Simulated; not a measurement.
input.yaml

```yaml
crystal:
  periodic: [false, false, false]
  atoms:
    - { symbol: B, position_ang: [0.0, 0.0, 0.0] }
    - { symbol: Cl, position_ang: [0.0, 0.0, 2.21] }
    - { symbol: F, position_ang: [1.1431, 0.0, -0.66] }
    - { symbol: F, position_ang: [-1.1431, 0.0, -0.66] }
    - { symbol: Si, position_ang: [0.094, -2.1331, 0.7095] }
    - { symbol: H, position_ang: [-0.6959, -2.9783, -0.1812] }
    - { symbol: H, position_ang: [1.4817, -2.5871, 0.7061] }
    - { symbol: H, position_ang: [-0.4425, -2.2202, 2.0645] }
    - { symbol: H, position_ang: [0.0569, -1.2896, 1.8528] }
basis:
  gaussian: { orbitals: def2-SVP }
hamiltonian:
  xc: pbe
relax:
  f_tol: 0.15
  max_steps: 25
  restrain:
    - { distance: [0, 4], at: 3.15, k: 30.0 }
    - { distance: [8, 1], at: 2.57, k: 30.0 }
    - { distance: [0, 1], at: 1.86, k: 30.0 }
    - { distance: [8, 4], at: 1.46, k: 30.0 }
```

Launched with:

```bash
$ dft run input.yaml --threads 2 --pin off --max-ram 3072MiB --backend cpu --events-out ev --progress --plain --runs-dir out
```

Hardware: 2 threads of Arm Neoverse V1, on a shared host.

Q: Roughly how long does this run take, and how much memory?

A: 31 s, with a peak of 0.15 GiB, for 14 ionic steps.
